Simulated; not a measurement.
The numbers below are computed, except where a source is named.
Species: the curium ion Cm+. Configuration: [Rn] 5f7 7s2.

Level of theory: scalar-relativistic Kohn-Sham, PBE, spin-polarised, spherical densities, finite nucleus; open shells are filled with parallel spins first (spin-orbit coupling, left out, can overturn this in heavy ions); Fermi nuclear charge, rms radius 5.8153 fm (a radial shooting solver on a logarithmic mesh with Libxc functionals).

Energy parts (eV):
| part | energy |
|---|---|
| total | -848976.40 |
| kinetic | 1015879.84 |
| electron-nucleus | -2164060.80 |
| Hartree | 313075.10 |
| exchange-correlation | -13870.54 |

Orbitals (lengths in bohr, moments of r in powers of bohr; r(90%) holds 90 % of the orbital's charge):
| orbital | occ. | eigenvalue (eV) | r(90%) |
|---|---|---|---|
| 1s up | 1 | -128709.6 | 0.0238 |
| 1s down | 1 | -128709.6 | 0.0238 |
| 2s up | 1 | -24476.97 | 0.0841 |
| 2s down | 1 | -24476.95 | 0.0841 |
| 2p up | 3 | -20033.18 | 0.0830 |
| 2p down | 3 | -20033.16 | 0.0830 |
| 3s up | 1 | -6273.705 | 0.204 |
| 3s down | 1 | -6272.877 | 0.204 |
| 3p up | 3 | -5052.090 | 0.215 |
| 3p down | 3 | -5051.217 | 0.215 |
| 3d up | 5 | -4057.768 | 0.203 |
| 3d down | 5 | -4057.085 | 0.203 |
| 4s up | 1 | -1646.430 | 0.427 |
| 4s down | 1 | -1645.901 | 0.427 |
| 4p up | 3 | -1247.829 | 0.467 |
| 4p down | 3 | -1247.394 | 0.467 |
| 4d up | 5 | -869.7138 | 0.495 |
| 4d down | 5 | -869.2294 | 0.495 |
| 4f up | 7 | -477.9075 | 0.505 |
| 4f down | 7 | -477.1206 | 0.504 |
| 5s up | 1 | -381.8823 | 0.866 |
| 5s down | 1 | -379.2658 | 0.863 |
| 5p up | 3 | -256.3625 | 0.985 |
| 5p down | 3 | -252.9434 | 0.982 |
| 5d up | 5 | -130.2734 | 1.17 |
| 5d down | 5 | -126.1454 | 1.17 |
| 5f up | 7 | -16.1115 | 1.91 |
| 5f down | 0 | -12.0353 | 2.04 |
| 6s up | 1 | -65.2078 | 1.90 |
| 6s down | 1 | -61.2960 | 1.93 |
| 6p up | 3 | -34.7770 | 2.39 |
| 6p down | 3 | -31.9444 | 2.45 |
| 7s up | 1 | -10.7061 | 4.95 |
| 7s down | 1 | -10.2034 | 5.10 |

The highest occupied level is 7s down at -10.203 eV. The configuration is held as typed, so some empty levels lie below it. The density falls to 0.001 e/bohr^3 at r = 4.81 bohr. Spin moment in Bohr magnetons: 7. The electron density at the nucleus is 9.651e+06 e/bohr^3 (large components only). Summed over all electrons, <r^2> = 78.41 bohr^2, which gives a Langevin (diamagnetic) susceptibility term of -62.1 x 10^-6 cm^3/mol. The spin density at the nucleus is 2.38 e/bohr^3 (1s 0.10, 2s -3.06, 3s -23.93, 4s 23.01, 5s -91.07, 6s 74.85, 7s 22.48). For comparison, the ionisation energy in NIST's Atomic Spectra Database is 12.4 eV (semi-empirical). In exact Kohn-Sham theory the highest level is minus the ionisation energy, but local and semilocal functionals leave it too shallow, through self-interaction and a potential that decays too fast; potentials with the right tail come closer.

Run time: the run behind this took 0.34 s (wall time) on one thread (processor not recorded).
